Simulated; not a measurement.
Results of a calculation; reference values are marked as such.
Cm I, 96 electrons, occupied as [Rn] 5f5.75 6d2.25 7s2 (fractional occupations, a model configuration). Code: a radial shooting solver on a logarithmic mesh with Libxc functionals. Model: scalar-relativistic Kohn-Sham, SCAN, spin-unpolarised, spherical densities, finite nucleus; meta-GGA in the generalised Kohn-Sham scheme; Fermi nuclear charge, rms radius 5.8153 fm.

Normalised radial functions P(r) = r R(r), r in bohr:

r	5d	6s	6p
0.00136	0.0001	0.0939	0.0043
0.001596	0.0001	0.1021	0.0055
0.001873	0.0002	0.1105	0.0071
0.002198	0.0003	0.1187	0.0091
0.002559	0.0004	0.1260	0.0115
0.003003	0.0006	0.1328	0.0148
0.003524	0.0009	0.1383	0.0188
0.004135	0.0014	0.1416	0.0240
0.004853	0.0021	0.1421	0.0303
0.005695	0.0032	0.1388	0.0382
0.00663	0.0048	0.1312	0.0474
0.00778	0.0072	0.1174	0.0589
0.00913	0.0108	0.0968	0.0725
0.01071	0.0160	0.0687	0.0882
0.01257	0.0237	0.0327	0.1057
0.01475	0.0348	-0.0105	0.1243
0.01731	0.0506	-0.0592	0.1429
0.02016	0.0713	-0.1073	0.1587
0.02365	0.1009	-0.1549	0.1707
0.02776	0.1401	-0.1922	0.1745
0.03257	0.1903	-0.2105	0.1658
0.03823	0.2518	-0.2010	0.1406
0.04486	0.3226	-0.1568	0.0958
0.05222	0.3939	-0.0812	0.0348
0.06129	0.4640	0.0271	-0.0446
0.07192	0.5136	0.1465	-0.1289
0.0844	0.5229	0.2478	-0.2007
0.09904	0.4704	0.2958	-0.2381
0.1162	0.3398	0.2598	-0.2202
0.1353	0.1400	0.1386	-0.1421
0.1588	-0.1322	-0.0584	-0.0034
0.1863	-0.4193	-0.2653	0.1593
0.2187	-0.6490	-0.3969	0.2912
0.2566	-0.7430	-0.3792	0.3338
0.3011	-0.6416	-0.1887	0.2495
0.3506	-0.3545	0.1045	0.0595
0.4114	0.1020	0.4179	-0.1990
0.4828	0.6056	0.5885	-0.4158
0.5665	1.0308	0.5161	-0.4934
0.6648	1.2769	0.1994	-0.3801
0.7802	1.2948	-0.2525	-0.0971
0.9156	1.1235	-0.6982	0.2800
1.066	0.8638	-0.9787	0.6144
1.251	0.5743	-1.0565	0.8478
1.468	0.3305	-0.9403	0.9250
1.723	0.1640	-0.7115	0.8549
2.021	0.0692	-0.4636	0.6896
2.372	0.0252	-0.2633	0.4920
2.762	0.0081	-0.1331	0.3182
3.241	0.0020	-0.0556	0.1789
3.803	0.0004	-0.0197	0.0889
4.463	0.0001	-0.0055	0.0373
5.237	0.0000	-0.0013	0.0135
6.146	0.0000	-0.0002	0.0041
7.155	0.0000	0.0000	0.0010
8.396	0.0000	0.0000	0.0002
9.853	0.0000	0.0000	0.0000
11.56	0.0000	0.0000	0.0000

5d: eigenvalue -128.68 eV, 2 radial nodes at r = 0.147, 0.398 bohr, <r> = 0.801 bohr, 90 % of the charge inside 1.16 bohr. 6s: eigenvalue -60.053 eV, 5 radial nodes at r = 0.0142, 0.0590, 0.152, 0.333, 0.716 bohr, <r> = 1.33 bohr, 90 % of the charge inside 1.89 bohr. 6p: eigenvalue -29.096 eV, 4 radial nodes at r = 0.0562, 0.159, 0.364, 0.815 bohr, <r> = 1.66 bohr, 90 % of the charge inside 2.39 bohr.

The calculation behind this took 0.12 s on one thread (processor not recorded).
